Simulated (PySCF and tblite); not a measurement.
C₆H₈FNS, numbered as in [CH3:1][CH:2]([CH3:3])[c:4]1[cH:5][c:6]([F:7])[n:8][s:9]1. Search: ETKDG and KDG, MMFF94s, GFN2-xTB, 60 starts; geometries at GFN2-xTB. Energies: PBE0-D3(BJ)/pcSseg-1, with GFN2-xTB thermal terms (modes under about 100 cm⁻¹ blended into free rotors). Symmetry numbers and mirror images are counted. Conformers within 2.5 kcal/mol (GFN2-xTB free energy) were kept, 2 at most. GIAO shieldings: PBE0/pcSseg-1. Shifts are against TMS (¹H), TMS (¹³C), CFCl3 (¹⁹F), NH3 (¹⁵N) at the same level. (PySCF 2.14, tblite 0.8.)

Torsions listed: C1–C2–C4–S9.

```tsv
conformer	shape	point group	mirror pair	ΔE(DFT)	Δ(G−E) at 350 K	δ H2 (ppm)
1	-119°	Cs	no	0.00	0.00	2.74
2	61°	Cs	no	0.25	0.21	3.13
```

Energies in kcal/mol; the thermal term leaves out symmetry numbers and mirror images.

Q: Work out the weights at 350 K and the ¹H shift of H2 under fast exchange.

A: RT = 0.696 kcal/mol. Each conformer gets RT ln(σ/g), with σ the rotational symmetry number and g = 2 for a mirror pair: 1: σ = 1, g = 1, G = 0.00 + 0.00 + 0.00 = 0.00, 0.00 above the lowest, exp(−ΔG/RT) = 1.000; 2: σ = 1, g = 1, G = 0.25 + 0.21 + 0.00 = 0.45, 0.45 above the lowest, exp(−ΔG/RT) = 0.520. The sum is 1.520, so the weights are 65.8, 34.2 %. The averaged shift is 2.88 ppm. At 298.15 K it is 2.87 ppm. At 298.15 K the leading conformer alone gives 2.74 ppm and bare DFT energies give 2.90 ppm.


¹⁵N shifts are against a computed isolated NH3 molecule, about 20 ppm from the liquid.

Conformer gaps in pcSseg-1 on xTB geometries can be 2 kcal/mol off for S=O, P=O and other polar bonds.

The run behind this (17 atoms in its input) took 71 s of wall time on one thread of Arm Neoverse V1. The host was shared with other jobs, which can slow a run.
